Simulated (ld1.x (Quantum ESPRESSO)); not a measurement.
**Ga (Z = 31): what ld1.x (Quantum ESPRESSO) 7.5 does with a changed input**

Command:

```bash
ld1.x < Ga.in > Ga.out
```

Input:

```
&input
   title='Ga', zed=31., rel=2, dft='PBE', iswitch=3,
   config='[Ar] 3d10 4s2 4p1', rel_dist='average',
   nld=5, rlderiv=1.35, eminld=-13.0, emaxld=5.0, deld=0.04
 /
 &inputp
   pseudotype=3, lpaw=.true., tm=.true., lloc=-1, rcloc=0.95,
   nlcc=.true., new_core_ps=.true., rcore=0.10,
   which_augfun='BESSEL', rmatch_augfun=0.70,
   file_pseudopw='Ga.UPF', file_wfcaegen='ae.wfc', file_wfcncgen='nc.wfc', file_beta='beta', file_chi='chi', file_wfcusgen='us.wfc'
 /
6
3S  1  0   2.00   0.00  0.85  0.90  0.0
4S  2  0   2.00   0.00  0.85  0.90  0.0
3P  2  1   6.00   0.00  1.00  1.25  0.0
4P  3  1   1.00   0.00  1.00  1.25  0.0
3D  3  2  10.00   0.00  0.80  1.00  0.0
3D  3  2   0.00  -0.90  0.80  1.00  0.0
 &test
   configts(1)='3s2 3p6 3d10 4s2 4p1'
 /
```

This is an input that runs to its end, with one change: rcore set to 0.10 bohr. The unchanged file is no sound one. The ghost test of this file was not conclusive. The potential misses its own reference levels by up to 0.5 eV.

Question: How does the run end?

Answer: The program stops during the generation: "compute_phius: problems with find_qi". Messages: qmax not found.

```
      Local pseudo, rcloc= 0.943 Estimated cut-off energy=    27.86 Ry

      Computing core charge for nlcc:
     Message from routine find_qi:
     qmax not found

 %%%%%%%%%%%%%%%%%%%%%%%%%%%%%%%%%%%%%%%%%%%%%%%%%%%%%%%%%%%%%%%%%%%%%%%%%%%%%%
     Error in routine compute_phius (1):
     problems with find_qi
 %%%%%%%%%%%%%%%%%%%%%%%%%%%%%%%%%%%%%%%%%%%%%%%%%%%%%%%%%%%%%%%%%%%%%%%%%%%%%%

     stopping ...
```

Timing: of two timed runs behind this (1 unconverged or failed), the shorter lasted 0.12 s of wall time and the longer 5.1 s, on one thread (processor not recorded).
